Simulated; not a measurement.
`[OH][GeH2][C]#C[SiH](O)F` → `C#C[SiH](O)F` + `[OH][GeH]`  (germylene formation by 1,1-elimination)

Isolated molecules relaxed with PBE0-D4/def2-TZVP; ΔE leaves out vibrations. CCSD(T)/CBS adds triple-zeta CCSD(T) − MP2 to the extrapolated MP2 energy (def2 sets, frozen cores). Functionals use def2-TZVPP. For Ge outer-core shells are correlated without core-valence functions, which leaves a few kJ/mol of doubt a bond. Scalar relativity is left out up to krypton. One conformer a species, not always the lowest.

```csv
level,ΔE (kcal/mol),difference from CCSD(T)/CBS
PBE-D4,25.9,-3.0
r2SCAN-D4,30.6,1.7
PBE0-D4,30.2,1.3
ωB97X-V,30.3,1.4
ωB97M-V,26.6,-2.3
B2PLYP,26.7,-2.2
PBE,24.2,-4.7
r2SCAN,30.1,1.2
PBE0,28.6,-0.3
SCS-MP2/def2-TZVPP,32.4,3.5
CCSD/def2-TZVPP,31.2,2.3
CCSD(T)/def2-TZVPP,31.7,2.8
MP2/def2-QZVPP,33.3,4.4
SCS-MP2/def2-QZVPP,31.0,2.1
HF/CBS(def2),27.4,-1.5
CCSD/CBS(def2),28.4,-0.5
CCSD(T)/CBS,28.9,0
```

Largest T1 diagnostic among the species: 0.016.

From PBE to PBE0 (25 % exact exchange), in def2-TZVPP and without D4, ΔE moves by +4.4 kcal/mol. The D4 term adds +2.7 kcal/mol with B3LYP and +1.6 kcal/mol with PBE0; it sums over pairs of atoms, weighted by their polarisabilities, and B3LYP, whose exchange is more repulsive, gets the larger term.

B3LYP here is the variant with VWN-RPA as its local correlation; programs differ in this.

CCSD(T)/CBS has its own doubt, a few kJ/mol and more with outer-core shells, so smaller differences from it don't rank the levels.

Wall-clock times of runs on species here (4 to 8 atoms): CCSD(T)/def2-QZVPP single point, 2 s on one NVIDIA H100 GPU, with 2 threads; PBE0-D4/def2-TZVP vibrational analysis (2 runs), 14 s to 2.5 min each on 2 threads. They ran on AMD EPYC 7R13 or Arm Neoverse V1. The hosts and some GPUs were shared, and the program was a development build.
